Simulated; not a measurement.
Vertical ionisation energy (eV) of eight compounds of closed-shell metals: PBE beside CAM-B3LYP, computed with an electronic-structure code for isolated molecules in the bases named; differences from unrounded values. The eight are the first of their class met in an unordered collection, after screening for sound electronic states; none was chosen by its value. Functionals give these values as differences of separate SCF runs (ΔSCF), EOM-CCSD as a root; each molecule has one DFT geometry for both levels.

```
molecule                                                                                                                                     basis  CAM-B3LYP    PBE  difference
---------------------------------------------------------------------------------------------------------------------------------------  ---------  ---------  -----  ----------
Al(Cl)(OMe)(NH2) (CH5AlClNO), SMILES [Al]([O]C)([Cl])[NH2]                                                                               def2-SVPD      10.08   9.34       -0.74
CH6BeGeS, SMILES [S](C)[Be][GeH3]                                                                                                        def2-SVPD       9.50   9.14       -0.35
Al(F)(Me)(SiH3) (CH6AlFSi), SMILES [CH3][Al]([F])[SiH3]                                                                                  def2-SVPD       9.79   9.39       -0.40
Al(OH)3(PH3) (AlH₆O₃P), SMILES P.[OH][Al]([OH])[OH] (of its parts, which are bonded in the computed structure), neutral, multiplicity 1  def2-SVPD      10.31   9.35       -0.96
C3H7AlO, SMILES [Al]([CH]=C)([CH3])[OH]                                                                                                  def2-SVPD       9.97   9.33       -0.63
C₃H₈Mg, SMILES C[CH]([MgH])C                                                                                                             def2-SVPD       8.19   7.88       -0.32
GaF2Br, SMILES [F][Ga]([Br])[F]                                                                                                          def2-SVPD      12.17  11.77       -0.41
Al(Cl)(Me)(NCO) (C2H3AlClNO), SMILES [CH3][Al]([Cl])[N]=C=O                                                                              def2-SVPD      10.99  10.23       -0.76
```

PBE lies below CAM-B3LYP in 8 and above it in 0 of the eight; the mean signed difference is -0.57 and the largest -0.96 eV.
